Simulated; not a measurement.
A set of 12 reactions (hydrolysis), with CCSD(T)/CBS values in kJ/mol:

| reaction | ΔE |
| --- | --- |
| `[OH][GeH2][S]S` + H₂O → `[OH][GeH2][OH]` + `SS` | 22.0 |
| `N=CSCO` + H₂O → `N=CO` + `OCS` | 11.1 |
| `[CH3][Al]([CH3])[C]#N` + H₂O → `[CH3][Al]([CH3])[OH]` + `C#N` | -58.1 |
| `[SiH3][SiH2][NH][GeH3]` + H₂O → `O[SiH2][SiH3]` + `[NH2][GeH3]` | -21.5 |
| `CO[SiH](C)F` + H₂O → `CO[SiH](O)F` + CH₄ | -112.2 |
| `CCCCO` + H₂O → `OCCCO` + CH₄ | 42.7 |
| `[BH2][AlH][SbH2]` + H₂O → `[BH2][AlH][OH]` + `[SbH3]` | -64.4 |
| `NC[SiH](N)O` + H₂O → `N[SiH](O)O` + CH₃NH₂ | -116.6 |
| `BN([SiH2][SiH3])[SiH2]Cl` + H₂O → `O[SiH2][SiH3]` + `BN[SiH2]Cl` | -33.8 |
| `N[SiH2]CBCl` + H₂O → `OBCl` + `C[SiH2]N` | -113.5 |
| `CN=CC(C)=N` + H₂O → `C/N=C/O` + `CC=N` | 27.3 |
| `[OH][GeH]([F])[SiH3]` + H₂O → `[OH][GeH]([OH])[SiH3]` + H–F | 37.5 |

Computed with an electronic-structure code on PBE0-D4/def2-TZVP structures; ΔE is electronic, products minus reactants. CBS: MP2 limit from def2 TZ/QZ plus the TZ coupled-cluster correction, frozen cores. This one scheme is used for every species. Functionals use def2-TZVPP. B3LYP here is the variant with VWN-RPA as its local correlation; programs differ in this. Elements past krypton have def2 core potentials. For Ge, Sb outer-core shells are correlated without core-valence functions, which leaves a few kJ/mol of doubt a bond. Scalar relativity is left out up to krypton. One conformer a species, not always the lowest.

Question: Give the mean, mean absolute and largest difference (level minus CCSD(T)/CBS, kJ/mol) for: PBE-D4, PBE0-D4, B3LYP-D4, B2PLYP, r2SCAN, HF/def2-TZVPP, SCS-MP2/def2-TZVPP, CCSD/def2-TZVPP, CCSD(T)/def2-TZVPP, HF/def2-QZVPP, MP2/def2-QZVPP, SCS-MP2/def2-QZVPP, HF/CBS(def2), CCSD/CBS(def2). (An estimate is asked.)

Answer: The calculation gave: 
| level | mean | mean absolute | largest |
| --- | --- | --- | --- |
| PBE-D4 | 0.0 | 5.5 | -14.6 |
| PBE0-D4 | -0.3 | 4.7 | -12.1 |
| B3LYP-D4 | -5.4 | 6.3 | -11.9 |
| B2PLYP | -9.3 | 10.2 | -16.0 |
| r2SCAN | -7.0 | 7.7 | -15.5 |
| HF/def2-TZVPP | -17.8 | 20.1 | -34.8 |
| SCS-MP2/def2-TZVPP | -5.7 | 5.8 | -13.7 |
| CCSD/def2-TZVPP | -5.7 | 5.9 | -11.1 |
| CCSD(T)/def2-TZVPP | -3.6 | 3.6 | -8.2 |
| HF/def2-QZVPP | -17.8 | 20.4 | -35.2 |
| MP2/def2-QZVPP | 0.6 | 2.1 | 4.1 |
| SCS-MP2/def2-QZVPP | -3.7 | 4.0 | -9.7 |
| HF/CBS(def2) | -17.8 | 20.4 | -35.2 |
| CCSD/CBS(def2) | -2.1 | 2.5 | -5.9 |

The largest T1 diagnostic in the set is 0.014, for `C#N` (customary mark 0.02).

CCSD(T)/CBS is a level of theory with its own doubt, and the functionals carry their triple-zeta basis error, so these figures describe this set and don't rank the functionals.

Wall times of runs on species here (2 to 15 atoms): PBE-D4/def2-TZVPP single point (35 runs), 0.2 to 5.5 s each on 2 to 4 threads, plus one NVIDIA H100 GPU for one of the runs; B3LYP-D4/def2-TZVPP single point (35 runs), 0.25 to 10 s each on 2 to 4 threads, plus one NVIDIA H100 GPU for one of the runs; PBE0-D4/def2-TZVP relaxation (35 runs), 0.76 s to 1.9 min each on 2 to 4 threads, plus one NVIDIA H100 GPU for one of the runs; PBE0-D4/def2-TZVP vibrational analysis (31 runs), 0.8 s to 4.7 min each on 2 to 4 threads. They ran on various AMD EPYC, Arm Neoverse and Intel Xeon processors (where recorded). Some hosts and some GPUs were shared, so the times are rough. The program was a development build.
